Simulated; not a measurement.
Species: U+. Configuration: [Rn] 5f3 7s2. Calculated with a radial shooting solver on a logarithmic mesh with Libxc functionals: scalar-relativistic Kohn-Sham, AM05, spin-polarised, spherical densities, point nucleus; open shells are filled with parallel spins first (spin-orbit coupling, left out, can overturn this in heavy ions).

Local quantities along the radius. ELF = 1/(1 + alpha^2) is the electron localisation function; alpha = (tau - tau_W)/tau_unif compares the Pauli kinetic energy density with that of the uniform gas (summed over spins). tau is taken from the large components.

| r (bohr) | ELF | alpha |
|---|---|---|
| 0.001661 | 0.999 | 0.02749 |
| 0.002269 | 0.999 | 0.03500 |
| 0.003125 | 0.998 | 0.04827 |
| 0.004269 | 0.995 | 0.07250 |
| 0.00588 | 0.985 | 0.1242 |
| 0.008032 | 0.945 | 0.2410 |
| 0.01106 | 0.777 | 0.5360 |
| 0.01523 | 0.444 | 1.118 |
| 0.02081 | 0.343 | 1.385 |
| 0.02866 | 0.563 | 0.8801 |
| 0.03915 | 0.742 | 0.5900 |
| 0.05392 | 0.609 | 0.8009 |
| 0.07425 | 0.351 | 1.361 |
| 0.1014 | 0.578 | 0.8542 |
| 0.1397 | 0.678 | 0.6892 |
| 0.1908 | 0.320 | 1.456 |
| 0.2628 | 0.584 | 0.8438 |
| 0.3619 | 0.679 | 0.6880 |
| 0.4945 | 0.324 | 1.444 |
| 0.6809 | 0.586 | 0.8405 |
| 0.9303 | 0.536 | 0.9304 |
| 1.281 | 0.407 | 1.207 |
| 1.75 | 0.573 | 0.8630 |
| 2.41 | 0.311 | 1.489 |
| 3.319 | 0.253 | 1.717 |
| 4.535 | 0.750 | 0.5768 |
| 6.245 | 0.923 | 0.2887 |
| 8.531 | 0.805 | 0.4925 |

On this mesh the ELF has minima near r = 0.021, 0.074, 0.19, 0.49, 1.1, 2.8 bohr, which separate the shells, and maxima near 0.039 (0.74), 0.12 (0.69), 0.31 (0.71), 0.80 (0.64), 1.8 (0.57), 6.2 (0.92).

Self-consistent cycle (total energy in hartree, residual of the potential): 1: -27959.60843, 1e+01; 2: -27965.71707, 7e+00; 3: -27965.99638, 1e+00; 4: -27965.62062, 1e-01; 5: -27965.62745, 2e-01; 6: -27965.62971, 5e-02; 7: -27965.63112, 3e-03; 8: -27965.63115, 5e-04; 9: -27965.63116, 4e-05; 10: -27965.63116, 9e-06; 11: -27965.63116, 5e-06; 12: -27965.63116, 4e-07; 13: -27965.63116, 4e-08; 14: -27965.63116, 2e-08.

Cost: the run behind this took 0.54 s (wall time) on one thread (processor not recorded).
